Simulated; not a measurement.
BaCl2, charge +1, doublet, geometry from GFN2-xTB (such geometries of metal compounds can be far from the true shape) (a state made from the parent by changing its charge; the spin is typed, not shown lowest) (core potentials on Ba).

The input:
Input:
```yaml
crystal:
  periodic: [false, false, false]
  atoms:
    - {symbol: Ba, position_ang: [0.44228430, 0.52411127, 0.57675849]}
    - {symbol: Cl, position_ang: [0.23375230, -0.64466575, -1.88645350]}
    - {symbol: Cl, position_ang: [-1.69068882, -1.08181843, -0.01345681]}
basis:
  gaussian:
    orbitals: def2-QZVP.json
hamiltonian:
  xc: b3lyp
total_charge: 1
magnetization: {spin_polarized: true, initial_magnetization: 1}
```
The basis file holds def2-QZVP in the JSON format of the Basis Set Exchange.

**Question.** What is the computed number of basis functions (B3LYP/def2-QZVP)?

**Answer.** 200

**Question.** What <S^2> does B3LYP/def2-QZVP give?

**Answer.** 0.755

**Question.** Predict the total energy from B3LYP/def2-QZVP.

**Answer.** -945.8519 Eh
